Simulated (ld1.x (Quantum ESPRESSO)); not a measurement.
# What one change does to a pseudopotential (Ra, TM)

ld1.x (Quantum ESPRESSO) 7.5 input, shortened:

```
&input
   title='Ra', zed=88., rel=1, dft='PBE', iswitch=3,
   config='[Rn] 6d0 7s2 7p0'
 /
 &inputp
   pseudotype=2, tm=.true., lloc=-2, rcloc=2.90,
   nlcc=.true., new_core_ps=.true., rcore=3.00
 /
3
7S  1  0   2.00   0.00  3.60  3.60  0.0
7P  2  1   0.00   0.00  3.70  3.70  0.0
6D  3  2   0.00   0.00  3.00  3.00  0.0
 &test
   configts(1)='6d0 7s2 7p0'
 /
```

Change: fully relativistic.

Cutoffs: the cutoffs (Ry, on a coarse ladder) from which the occupation-weighted sum of valence levels, in a spherical-Bessel basis at the reference potential, stays within 10 and 1 mRy of its value at 400 Ry; they do not see the model core or the augmentation charge, which bear on the density cutoff. Errors are all-electron minus pseudo energies relative to the spin-unpolarised reference configuration.

Q: What does the change do?

A: Both files are so soft that the ladder of cutoffs tells neither apart; the bound ghosts move from s to p, s; the number of tests that count goes from 6 to 5; of the 5 tests that both files solve, the error grows in 0 and shrinks in 2 by more than 15 % and 0.3 meV (median size 22.5 → 18.8 meV).

```tsv
quantity	base	changed
cutoff, loose	6 Ry	6 Ry
cutoff, tight	8 Ry	8 Ry
bound ghosts	s	p3/2, s
tests counted (converged, no solver errors)	6 of 7	5 of 7
error for 6d0 7s1.5 7p0, meV [ΔE 2.17 eV]	-8.6	-8.3
error for 6d0 7s1 7p1, meV [ΔE 2.34 → 2.30 eV]	-2.4	-0.4
error for 6d1 7s0 7p0, meV [ΔE 7.08 → 7.08 eV]	-30	-26
error for 6d0 7s0 7p2, meV [ΔE 4.81 → 4.72 eV]	+29	+31
error for 6d1 7s1 7p0, meV [ΔE 1.98 eV]	-23	-19
s: phases at 4.02 bohr within 0.05 rad from the reference energy up to (Ry; the scan ends near 5)	1.8	1.8
```

Base: Tests not counted: 6d0 7s1 7p0 (solver errors, printed error -1.9 eV). Changed file: Tests not counted: 6d0 7s1 7p0 (solver errors, printed error +620 meV); 6d0 7s0 7p1 (solver errors, printed error -694 meV). A true bound ghost makes a file unfit for plane-wave use even where its test errors are small: the radial tests pick states by their node count and pass the ghost by. Where a test does run into it, the solver fails or the error is huge.

Time and hardware: of two timed runs behind this, the shorter took 2.5 s of wall time and the longer 2.8 s, on one thread (processor not recorded).
